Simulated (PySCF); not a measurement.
Here is a job for PySCF.
```python
from pyscf import gto, scf, mp

mol = gto.Mole()
mol.atom = '''
    C     0.06015742    0.70059241   -0.00131411
    N     0.03966195   -0.75172453    0.00299697
    H    -0.93451955    1.16943137   -0.01795391
    H    -0.46398692   -1.09295311    0.81518120
    H    -0.43905591   -1.09816464   -0.82195807
    H     0.58603787    1.04291425    0.88931393
    H     0.61294631    1.03728935   -0.87767727
'''
mol.basis = 'pcseg-1'
mol.verbose = 4
mol.build()

mf = scf.RHF(mol)
mf.kernel()

pt = mp.MP2(mf, frozen=2)
pt.kernel()
print('E(MP2) = %.10f' % pt.e_tot)
mf.analyze()
```

Task: What does this run give for the SCF-reference HOMO energy, number of basis functions, nuclear repulsion energy, SCF-reference HOMO-LUMO gap?

Result: 
```
Quantity                          Value
---------------------------  ----------
SCF-reference HOMO energy     -10.54 eV
number of basis functions            53
nuclear repulsion energy     42.1784 Eh
SCF-reference HOMO-LUMO gap    14.95 eV
```
